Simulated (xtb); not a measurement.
F3Zr, charge +1, quintet, geometry from GFN2-xTB of the parent state (such geometries of metal compounds can be far from the true shape) (the multiplicity is a formal guess); GFN1-xTB in xtb.

xtb was given this input:
```
$ xtb mol.xyz --gfn 1 --chrg 1 --uhf 4 --json

# file mol.xyz
4

Zr     0.02000427     0.26414978     0.08294750
F      1.66513418    -0.48457307    -0.23468234
F     -0.80901794    -0.79026402     1.33548922
F     -0.94502410     0.10083807    -1.46946243
```

It wrote (shortened):

```
   ID    Z sym.   atoms
    1   40 Zr     1
    2    9 F      2-4

           -------------------------------------------------
          |                Calculation Setup                |
           -------------------------------------------------

           -------------------------------------------------
          |                 G F N 1 - x T B                 |
           -------------------------------------------------

          ...................................................
          :                      SETUP                      :
          :.................................................:
          :  # basis functions                  22          :
          :  # atomic orbitals                  21          :
          :  # shells                            9          :
          :  # electrons                        24          :
          :  # halogen bonds                     0          :
          :  max. iterations                   250          :
          :  Hamiltonian                  GFN1-xTB          :
          :  restarted?                      false          :
          :  GBSA solvation                  false          :
          :  PC potential                    false          :
          :  electronic temp.          300.0000000     K    :
          :  accuracy                    1.0000000          :
          :  -> integral cutoff          0.2500000E+02      :
          :  -> integral neglect         0.1000000E-07      :
          :  -> SCF convergence          0.1000000E-05 Eh   :
          :  -> wf. convergence          0.2000000E-04 e    :
          :  Broyden damping             0.4000000          :
          :  net charge                          1          :
          :  unpaired electrons                  4          :
          ...................................................

 iter      E             dE          RMSdq      gap      omega  full diag
   1    -15.9023713 -0.159024E+02  0.935E+00    0.00       0.0  T
   2    -16.1015832 -0.199212E+00  0.361E+00    0.00       1.0  T
   3    -16.1025457 -0.962481E-03  0.187E+00    0.00       1.0  T
   4    -16.1024528  0.928716E-04  0.130E-01    0.00       1.0  T
   5    -16.0552629  0.471900E-01  0.214E+00    0.00       1.0  T
   6    -16.0996258 -0.443629E-01  0.528E-01    0.00       1.0  T
   7    -16.1024882 -0.286237E-02  0.779E-02    0.00       1.0  T
   8    -16.1025511 -0.629625E-04  0.169E-03    0.00      29.7  T
   9    -16.1025511 -0.124378E-07  0.798E-04    0.00      62.7  T
  10    -16.1025511 -0.320120E-08  0.249E-05    0.00    2007.0  T
  11    -16.1025511 -0.484590E-11  0.128E-05    0.00    3919.8  T

   *** convergence criteria satisfied after 11 iterations ***

         :::::::::::::::::::::::::::::::::::::::::::::::::::::
         ::                     SUMMARY                     ::
         :::::::::::::::::::::::::::::::::::::::::::::::::::::
         :: total energy             -16.069959933127 Eh    ::
         :: gradient norm              0.101822105099 Eh/a0 ::
         :: HOMO-LUMO gap              0.000000005846 eV    ::
         ::.................................................::
         :: SCC energy               -16.102551131891 Eh    ::
         :: -> electrostatic           0.130176877483 Eh    ::
         :: repulsion energy           0.033213177145 Eh    ::
         :: dispersion energy         -0.000621978381 Eh    ::
         :: halogen bond corr.         0.000000000000 Eh    ::
         :: add. restraining           0.000000000000 Eh    ::
         :: total charge               1.000000000000 e     ::
         :::::::::::::::::::::::::::::::::::::::::::::::::::::

           -------------------------------------------------
          |                Property Printout                |
           -------------------------------------------------

    * Orbital Energies and Occupations

         #    Occupation            Energy/Eh            Energy/eV
      -------------------------------------------------------------
         1        2.0000           -1.1224789             -30.5442
         2        2.0000           -1.1117742             -30.2529
         3        2.0000           -1.1117742             -30.2529
         4        2.0000           -0.8213991             -22.3514
         5        2.0000           -0.8185870             -22.2749
         6        1.9986           -0.8150781             -22.1794
         7        1.9986           -0.8150781             -22.1794
         8        1.8116           -0.8102504             -22.0480
         9        1.8116           -0.8102504             -22.0480
        10        1.4735           -0.8087618             -22.0075
        11        1.4735           -0.8087618             -22.0075
        12        1.4327           -0.8086052             -22.0033
        13        0.9975           -0.5043118             -13.7230
        14        0.5013           -0.4986280             -13.5684 (HOMO)
        15        0.5013           -0.4986280             -13.5684 (LUMO)
        16                         -0.4596553             -12.5079
        17                         -0.4596553             -12.5079
        18                         -0.3315138              -9.0210
        19                         -0.1020828              -2.7778
        20                         -0.1020828              -2.7778
        21                          0.0099623               0.2711
      -------------------------------------------------------------
                  HL-Gap            0.0000000 Eh            0.0000 eV
             Fermi-level           -0.6537430 Eh          -17.7893 eV

  Mulliken/CM5 charges         n(s)   n(p)   n(d)
     1Zr    1.24793  1.76163   0.263  0.484  2.006
     2F    -0.08264 -0.25388   1.854  5.229  0.000
     3F    -0.08264 -0.25388   1.854  5.229  0.000
     4F    -0.08264 -0.25388   1.854  5.229  0.000

Wiberg/Mayer (AO) data.
largest (>0.10) Wiberg bond orders for each atom

 ---------------------------------------------------------------------------
     #   Z sym  total        # sym  WBO       # sym  WBO       # sym  WBO
 ---------------------------------------------------------------------------
     1  40 Zr   1.347 --     3 F    0.449     2 F    0.449     4 F    0.449
     2   9 F    0.722 --     1 Zr   0.449     4 F    0.137     3 F    0.137
     3   9 F    0.722 --     1 Zr   0.449     4 F    0.137     2 F    0.137
     4   9 F    0.722 --     1 Zr   0.449     2 F    0.137     3 F    0.137
 ---------------------------------------------------------------------------

Topologies differ in total number of bonds
Writing topology from bond orders to xtbtopo.mol

 dipole moment from electron density (au)
     X       Y       Z
   0.0797   1.0518   0.3303  total (Debye):    2.809

           -------------------------------------------------
          | TOTAL ENERGY              -16.069959933127 Eh   |
          | GRADIENT NORM               0.101822105099 Eh/α |
          | HOMO-LUMO GAP               0.000000005846 eV   |
           -------------------------------------------------

normal termination of xtb
```
